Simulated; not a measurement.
Consider the atomization: `N=C[O][AlH2]` → Al• + C• + 4 H• + N• + O•.

Isolated molecules relaxed with PBE0-D4/def2-TZVP; ΔE leaves out vibrations. CCSD(T)/CBS adds triple-zeta CCSD(T) − MP2 to the extrapolated MP2 energy (def2 sets, frozen cores). This one scheme is used for every species, atoms too. DFT in def2-TZVPP. Open shells (•) are unrestricted, without spin–orbit coupling. Spin–orbit coupling would lower the free atoms: a little for Al, C, O. One conformer a species, not always the lowest.

`N=C[O][AlH2]`:

Z-matrix (Å, degrees):
```
C
O 1 1.340
N 1 1.258 2 128.6
H 1 1.091 2 112.1 3 178.7
Al 2 1.708 1 137.3 3 39.8
H 3 1.021 1 111.9 2 -0.8
H 5 1.578 2 118.5 1 5.2
H 5 1.572 2 114.8 1 -175.4
```

```tsv
species	PBE energy (Eh)
`N=C[O][AlH2]`	-412.67961
Al•	-242.22763
C•	-37.79597
H•	-0.49962
N•	-54.53214
O•	-75.00967
```

**Question.** Work out ΔE.

**Answer.** ΔE = 4 × (-0.49962) + (-242.22763) + (-37.79597) + (-54.53214) + (-75.00967) − (-412.67961) = 1.11572 Eh = +700.1 kcal/mol. CCSD(T)/CBS gives +686.7 kcal/mol.

Largest T1 diagnostic among the species: 0.018.

Leaving LDA and LC-ωPBE aside and taking each functional with its dispersion term where it has one, the values, not all of them listed here, spread over 43.2 kcal/mol, from BHLYP-D4 to PBE-D4. LDA lies +93.0 kcal/mol from PBE without D4, its usual overbinding. From r2SCAN to r2SCAN0 (25 % exact exchange), in def2-TZVPP and without D4, ΔE moves by −17.4 kcal/mol: exact exchange takes away binding that semilocal exchange gives to molecules.

For atomizations the MP2-based limit and the directly extrapolated one differ by several kJ/mol either way, and by 10 to 25 for some Ge, Se and Sn compounds, so smaller differences from it don't rank the levels.

Wall-clock times of runs on species here (8 atoms): PBE-D4/def2-TZVPP single point, 2.6 s; LC-wPBE/def2-TZVPP single point, 2.6 s; BHLYP-D4/def2-TZVPP single point, 2.8 s; CCSD(T)/def2-TZVPP single point, 52 s; PBE0-D4/def2-TZVP vibrational analysis, 99 s; PBE0-D4/def2-TZVP relaxation, 1.9 min. They ran on 2 threads of Arm Neoverse V1. The hosts were shared, so the times are rough. The program was a development build.
